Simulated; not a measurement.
The table gives one normalised radial function P(r) = r R(r) (large component) of Db4+ in [Rn] 5f14 6d1 (r in bohr). All-electron calculation, Dirac Kohn-Sham, PBEsol, spin-unpolarised, spherical densities, finite nucleus; open shells fill j = l - 1/2 first; Fermi nuclear charge, rms radius 5.96 fm (estimated from 0.836 A^(1/3) + 0.57 fm). Program: a radial shooting solver on a logarithmic mesh with Libxc functionals.

r            P
0.0005572   0.0803
0.0007551   0.0954
0.001015    0.1115
0.001376    0.1288
0.001865    0.1455
0.002527    0.1593
0.003398    0.1664
0.004605    0.1618
0.006241    0.1384
0.008458    0.0891
0.01137     0.0126
0.01541    -0.0894
0.02089    -0.1903
0.02831    -0.2406
0.03806    -0.1817
0.05158     0.0139
0.0699      0.2566
0.09474     0.3211
0.1274      0.0448
0.1726     -0.3782
0.234      -0.3688
0.3171      0.2410
0.4263      0.6532
0.5777      0.1343
0.783      -0.8157
1.061      -1.1546
1.427      -0.7974
1.934      -0.3103
2.621      -0.0649
3.552      -0.0063
4.775      -0.0002
6.471      0.0000

Which n and l does it have? It may be an empty orbital.

Answer. n = 6, l = 0: the number of nodes gives n - l - 1 = 5, the rise at small r points to l (this Dirac orbital starts outside the nucleus as r^gamma with gamma = sqrt((l + 1)^2 - (Z/c)^2) = 0.64; the j = 1/2 orbital of l + 1 starts with the same power, but with a smaller coefficient, and then steepens), and the extent must fit the shell. The curve is that of 6s1/2. 6s1/2: eigenvalue -122.56 eV, 5 radial nodes at r = 0.0118, 0.0507, 0.131, 0.286, 0.603 bohr, <r> = 1.11 bohr, 90 % of the charge inside 1.57 bohr.

Timing: the calculation behind this took 0.19 s (wall time) on one thread (processor not recorded).
